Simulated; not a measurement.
Values are calculated unless marked as measured or tabulated.
The radon ion Rn44+, configuration [Kr] 4d6. Level of theory: non-relativistic Kohn-Sham, PBE, spin-polarised, spherical densities, point nucleus; open shells are filled with parallel spins first (spin-orbit coupling, left out, can overturn this in heavy ions); relativity is left out, which matters for an element this heavy (a radial shooting solver on a logarithmic mesh with Libxc functionals).

Unscreened Slater integrals over Kohn-Sham orbitals (eV). They are taken over the spin-up orbitals.

integral,value
"F0(4d,4d)",70.368
"F2(4d,4d)",35.985
"F4(4d,4d)",24.561
"F0(4d,4p)",68.970
"F2(4d,4p)",35.330
"G1(4d,4p)",42.767
"G3(4d,4p)",27.732
"F0(4d,4s)",68.522
"G2(4d,4s)",32.584
"F0(4p,4p)",67.899
"F2(4p,4p)",35.494
"F0(4p,4s)",67.483
"G1(4p,4s)",45.408
"F0(4s,4s)",67.122

Derived for the open shells (J is the average intra-shell exchange parameter used in DFT+U). 4d: Racah B = F2/49 - 5 F4/441 = 0.4559 eV, C = 35 F4/441 = 1.949 eV, C/B = 4.28, F4/F2 = 0.683, J = (F2 + F4)/14 = 4.325 eV.

Run time: the run behind this needed 0.15 s on one thread (processor not recorded).
